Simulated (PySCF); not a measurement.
C6H6O, SMILES O1CC(=C1C#C)C.

Geometry: PBE-D3(BJ)/def2-SVP. The structure was generated by enumeration, and PubChem lists no compound with its InChIKey, so it may never have been made.

Calculation: PBE-D3(BJ)/def2-SVP run with PySCF.

Harmonic, unscaled wavenumbers; measured fundamentals usually lie a few per cent lower.

```json
[
 {"mode": "1", "ν (cm⁻¹)": "129", "IR (km/mol)": "1.1", "moving atoms (share of kinetic energy)": "C 69 %, H 22 %, O 9 %"},
 {"mode": "2", "ν (cm⁻¹)": "130", "IR (km/mol)": "1.4", "moving atoms (share of kinetic energy)": "H 91 %, C 9 %"},
 {"mode": "3", "ν (cm⁻¹)": "170", "IR (km/mol)": "7.6", "moving atoms (share of kinetic energy)": "C 62 %, H 36 %"},
 {"mode": "4", "ν (cm⁻¹)": "243", "IR (km/mol)": "0.5", "moving atoms (share of kinetic energy)": "C 52 %, H 24 %, O 24 %"},
 {"mode": "5", "ν (cm⁻¹)": "295", "IR (km/mol)": "5.2", "moving atoms (share of kinetic energy)": "C 69 %, H 26 %"},
 {"mode": "6", "ν (cm⁻¹)": "379", "IR (km/mol)": "2.0", "moving atoms (share of kinetic energy)": "C 63 %, H 26 %, O 11 %"},
 {"mode": "7", "ν (cm⁻¹)": "510", "IR (km/mol)": "0.5", "moving atoms (share of kinetic energy)": "C 74 %, O 14 %, H 12 %"},
 {"mode": "8", "ν (cm⁻¹)": "588", "IR (km/mol)": "33.5", "moving atoms (share of kinetic energy)": "H 72 %, C 27 %"},
 {"mode": "9", "ν (cm⁻¹)": "626", "IR (km/mol)": "2.5", "moving atoms (share of kinetic energy)": "C 78 %, H 12 %, O 10 %"},
 {"mode": "10", "ν (cm⁻¹)": "641", "IR (km/mol)": "11.8", "moving atoms (share of kinetic energy)": "C 80 %, H 16 %"},
 {"mode": "11", "ν (cm⁻¹)": "684", "IR (km/mol)": "29.8", "moving atoms (share of kinetic energy)": "H 77 %, C 23 %"},
 {"mode": "12", "ν (cm⁻¹)": "715", "IR (km/mol)": "1.2", "moving atoms (share of kinetic energy)": "C 61 %, O 25 %, H 14 %"},
 {"mode": "13", "ν (cm⁻¹)": "903", "IR (km/mol)": "4.0", "moving atoms (share of kinetic energy)": "H 37 %, C 36 %, O 28 %"},
 {"mode": "14", "ν (cm⁻¹)": "905", "IR (km/mol)": "2.8", "moving atoms (share of kinetic energy)": "H 70 %, C 28 %"},
 {"mode": "15", "ν (cm⁻¹)": "925", "IR (km/mol)": "24.7", "moving atoms (share of kinetic energy)": "C 57 %, O 25 %, H 18 %"},
 {"mode": "16", "ν (cm⁻¹)": "1010", "IR (km/mol)": "0.1", "moving atoms (share of kinetic energy)": "H 59 %, C 40 %"},
 {"mode": "17", "ν (cm⁻¹)": "1056", "IR (km/mol)": "77.4", "moving atoms (share of kinetic energy)": "C 47 %, H 33 %, O 20 %"},
 {"mode": "18", "ν (cm⁻¹)": "1066", "IR (km/mol)": "0.2", "moving atoms (share of kinetic energy)": "H 88 %"},
 {"mode": "19", "ν (cm⁻¹)": "1160", "IR (km/mol)": "16.4", "moving atoms (share of kinetic energy)": "C 62 %, H 38 %"},
 {"mode": "20", "ν (cm⁻¹)": "1232", "IR (km/mol)": "42.5", "moving atoms (share of kinetic energy)": "C 48 %, H 37 %, O 15 %"},
 {"mode": "21", "ν (cm⁻¹)": "1298", "IR (km/mol)": "21.7", "moving atoms (share of kinetic energy)": "C 65 %, H 34 %"},
 {"mode": "22", "ν (cm⁻¹)": "1353", "IR (km/mol)": "2.9", "moving atoms (share of kinetic energy)": "H 54 %, C 45 %"},
 {"mode": "23", "ν (cm⁻¹)": "1392", "IR (km/mol)": "8.3", "moving atoms (share of kinetic energy)": "H 97 %"},
 {"mode": "24", "ν (cm⁻¹)": "1399", "IR (km/mol)": "6.0", "moving atoms (share of kinetic energy)": "H 87 %, C 13 %"},
 {"mode": "25", "ν (cm⁻¹)": "1405", "IR (km/mol)": "6.3", "moving atoms (share of kinetic energy)": "H 94 %"},
 {"mode": "26", "ν (cm⁻¹)": "1683", "IR (km/mol)": "0.5", "moving atoms (share of kinetic energy)": "C 98 %"},
 {"mode": "27", "ν (cm⁻¹)": "2148", "IR (km/mol)": "4.8", "moving atoms (share of kinetic energy)": "C 92 %, H 8 %"},
 {"mode": "28", "ν (cm⁻¹)": "2946", "IR (km/mol)": "37.8", "moving atoms (share of kinetic energy)": "H 97 %"},
 {"mode": "29", "ν (cm⁻¹)": "2979", "IR (km/mol)": "32.6", "moving atoms (share of kinetic energy)": "H 95 %"},
 {"mode": "30", "ν (cm⁻¹)": "3006", "IR (km/mol)": "12.0", "moving atoms (share of kinetic energy)": "H 91 %, C 9 %"},
 {"mode": "31", "ν (cm⁻¹)": "3043", "IR (km/mol)": "12.2", "moving atoms (share of kinetic energy)": "H 90 %, C 10 %"},
 {"mode": "32", "ν (cm⁻¹)": "3068", "IR (km/mol)": "5.5", "moving atoms (share of kinetic energy)": "H 91 %, C 9 %"},
 {"mode": "33", "ν (cm⁻¹)": "3406", "IR (km/mol)": "100.6", "moving atoms (share of kinetic energy)": "H 86 %, C 14 %"}
]
```
